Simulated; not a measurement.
A geometry optimisation was started from the structure below. MoH6, start shape: octahedral.

```xyz
7

Mo     0.0000     0.0000     0.0000
H      0.0000     0.0000     1.8151
H      0.0000     0.0000    -1.8151
H      1.8151     0.0000     0.0000
H      0.0000     1.8151     0.0000
H     -1.8151     0.0000     0.0000
H      0.0000    -1.8151     0.0000
```
Charge 0, spin multiplicity 1.

Question: Does this structure survive relaxation with PBE/def2-TZVP with def2 ECPs, restricted, and what comes out?

Answer: After 3 energy evaluations the energy has fallen by 0.08 kJ/mol and the intended bonds are there, in a shape that is octahedral. The end point (Oh): saddle of order 6, 6020i and 2403i cm⁻¹, each threefold degenerate. The lowest imaginary mode moves only the hydrogens, at right angles to their bonds. The symmetry of the start probably held the run here.
Displaced along the imaginary mode, the structure relaxes by a further 732.3 kJ/mol and now the bonds are those of the previous point, in a shape that is six-coordinate with largest angles of 117° and 117° (now against before: H–Mo 1.64/1.69 against 1.82 Å; sorted bond angles differing by up to 63°). The end point (C3v): minimum.

Final geometry:
```xyz
7

Mo     0.2743     0.2447    -0.2549
H     -0.5343     0.2057     1.1754
H     -0.6959     0.4298    -1.6274
H      1.5844    -0.8179    -0.3725
H      0.4648     1.5968     0.7425
H     -1.2044    -0.4697    -0.1939
H      0.1111    -1.1895     0.5309
```

At the first point: An imaginary wavenumber of thousands of cm⁻¹ is too large for a motion of nuclei on one smooth surface; it usually comes from a determinant near an instability or a crossing of states. Bonds are judged by distance (1.2 times the sum of covalent radii, 1.32 for bridging hydrogen, 1.5 where pieces are held stiffly; atoms across a flat four-ring of two O, N, S or halogen bridges, and doubly bridged s-block atoms, are not joined).

The first relaxation and Hessian took roughly 30 core-seconds.
